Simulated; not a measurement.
Reactions of `N[CH2][SnH3]`.

Program: an electronic-structure code. Geometries: PBE0-D4/def2-TZVP. ΔE: electronic, gas phase. CCSD(T)/CBS adds triple-zeta CCSD(T) − MP2 to the extrapolated MP2 energy (def2 sets, frozen cores). This one scheme is used for every species. Functionals use def2-TZVPP. def2 core potentials past Kr. For Se, Sn outer-core shells are correlated without core-valence functions, which leaves a few kJ/mol of doubt a bond. Scalar relativity is left out up to krypton. Each species was taken in one conformer, which may not be the lowest.

```
                                                  reaction  CCSD(T)/CBS(def2) (kJ/mol)
        `N[CH2][SnH3]` + `C[SeH]` → `C[Se][SnH3]` + CH₃NH₂                        -106
`N[CH2][SnH3]` + `[AlH2][SH]` → `[AlH2][S][SnH3]` + CH₃NH₂                         -99
           `N[CH2][SnH3]` + `C=N` → `C=[N][SnH3]` + CH₃NH₂                           ?
                   `N[CH2][SnH3]` + H₂ → CH₃NH₂ + `[SnH4]`                         -44
    `N[CH2][SnH3]` + `C#CCC` → `C#C[CH](C)[SnH3]` + CH₃NH₂                           ?
               `N[CH2][SnH3]` + H₂O → `O[CH2][SnH3]` + NH₃                          23
               `N[CH2][SnH3]` + `NCN` → `NCNCN` + `[SnH4]`                          20
         `N[CH2][SnH3]` + `O=CO` → `O=C[O][SnH3]` + CH₃NH₂                         -77
```

Q: Fill in the missing values. (Best estimate.)

A: the program gave: `N[CH2][SnH3]` + `C=N` → `C=[N][SnH3]` + CH₃NH₂: -19.2 kJ/mol; `N[CH2][SnH3]` + `C#CCC` → `C#C[CH](C)[SnH3]` + CH₃NH₂: -11.7 kJ/mol.

Largest T1 diagnostic: 0.017, for `O=C[O][SnH3]`.

Wall-clock times of runs on species here (2 to 14 atoms): PBE0-D4/def2-TZVPP single point (19 runs), 0.05 to 4.5 s each on 2 to 4 threads, plus one NVIDIA H100 GPU for one of the runs; PBE0-D4/def2-TZVP vibrational analysis (18 runs), 0.15 s to 3.4 min each on 2 to 4 threads. They ran on various AMD EPYC, Arm Neoverse and Intel Xeon processors (where recorded). Some hosts and some GPUs were shared with other jobs. The program was a development build.
